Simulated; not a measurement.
Values are calculated unless marked as measured or tabulated.
Ac-, configuration [Rn] 6d2 7s2.

Code: a radial shooting solver on a logarithmic mesh with Libxc functionals. Model: scalar-relativistic Kohn-Sham, PBE, spin-polarised, spherical densities, finite nucleus; open shells are filled with parallel spins first (spin-orbit coupling, left out, can overturn this in heavy ions); Fermi nuclear charge, rms radius 5.6697 fm; hard spherical wall at 5 bohr.

Energy parts (eV):
| part | energy |
|---|---|
| total | -699080.54 |
| kinetic | 810716.03 |
| electron-nucleus | -1761220.29 |
| Hartree | 263541.07 |
| exchange-correlation | -12117.35 |

Orbitals (lengths in bohr, moments of r in powers of bohr; <r^-3> diverges for s and p1/2; r(max) is where P^2 peaks):
orbital  occ.  eigenvalue (eV)    r(max)  <r^-3>
1s up       1        -106973.9  0.008618       -
1s down     1        -106973.9  0.008618       -
2s up       1        -19737.97   0.05080       -
2s down     1        -19737.94   0.05080       -
2p up       3        -16583.02   0.04303   41300
2p down     3        -16583.00   0.04303   41300
3s up       1        -4910.642    0.1435       -
3s down     1        -4910.631    0.1435       -
3p up       3        -4026.548    0.1455    9889
3p down     3        -4026.536    0.1455    9889
3d up       5        -3217.586    0.1188    1131
3d down     5        -3217.566    0.1188    1131
4s up       1        -1208.441    0.3204       -
4s down     1        -1208.418    0.3204       -
4p up       3        -919.1124    0.3409    2550
4p down     3        -919.0912    0.3409    2550
4d up       5        -613.7712    0.3446   263.7
4d down     5        -613.7457    0.3446   263.7
4f up       7        -285.2777    0.3020   57.67
4f down     7        -285.2493    0.3020   57.67
5s up       1        -247.1091    0.6743       -
5s down     1        -247.0200    0.6742       -
5p up       3        -159.8609    0.7488   570.1
5p down     3        -159.7795    0.7488   569.9
5d up       5         -64.9439    0.8572   46.38
5d down     5         -64.8766    0.8574   46.38
6s up       1         -26.0751     1.470       -
6s down     1         -25.7180     1.466       -
6p up       3          -6.5630     1.781   80.41
6p down     3          -5.8440     1.766   83.30
6d up       2          11.0486     2.675   3.990
6d down     0          12.1455     2.656   4.093
7s up       1          11.0091     3.283       -
7s down     1          12.0473     3.286       -
7p up       0          19.1554     3.584   47.66
7p down     0          20.0190     3.586   46.51
7d up       0          34.4809     3.909   7.516
7d down     0          35.2213     3.913   7.573

The highest occupied level is 7s down at 12.047 eV. The density falls to 0.001 e/bohr^3 at r = 4.56 bohr. The pressure on the wall is 64.3 GPa.

The run behind this took 0.33 s of wall time on one thread (processor not recorded).
